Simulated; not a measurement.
Consider the formal exchange of groups at a C–C bond: `CC=C=N` + `C[SiH](F)[SiH3]` → `C[SiH2][SiH](C)F` + `C=C=N`.

Isolated molecules relaxed with PBE0-D4/def2-TZVP; ΔE leaves out vibrations. CBS: MP2 limit from def2 TZ/QZ plus the TZ coupled-cluster correction, frozen cores. This one scheme is used for every species. DFT in def2-TZVPP. B3LYP here is the variant with VWN-RPA as its local correlation; programs differ in this. One conformer a species, not always the lowest.

| level | ΔE (eV) |
| --- | --- |
| PBE-D4 | -0.40 |
| B97M-V | -0.42 |
| B3LYP-D4 | -0.40 |
| CAM-B3LYP-D4 | -0.39 |
| B2PLYP | -0.39 |
| BLYP | -0.37 |
| MP2/def2-SVP | -0.27 |
| MP2/def2-TZVPP | -0.40 |

Q: What does CCSD(T)/CBS give? (Best estimate.)

A: Computed: -0.40 eV. The listed levels differ from it by 0.00, -0.02, 0.00, 0.01, 0.01, 0.03, 0.13, 0.00 eV.

Largest T1 diagnostic among the species: 0.015.

Leaving LDA and LC-ωPBE aside and taking each functional with its dispersion term where it has one, the values, not all of them listed here, spread over 0.04 eV, from r2SCAN-D4 to B2PLYP. At CCSD(T), def2-SVP lies +0.16 eV from the extrapolated value and def2-TZVPP +0.02 eV.

CCSD(T)/CBS has its own doubt, a few kJ/mol and more with outer-core shells, so smaller differences from it don't rank the levels.

Wall times of runs on species here (6 to 14 atoms): PBE-D4/def2-TZVPP single point (4 runs), 0.6 to 2.4 s each; PBE0-D4/def2-TZVP vibrational analysis (4 runs), 15 s to 1.8 min each. They ran on 2 to 4 threads of various AMD EPYC, Arm Neoverse and Intel Xeon processors. The hosts were shared, and the program was a development build.
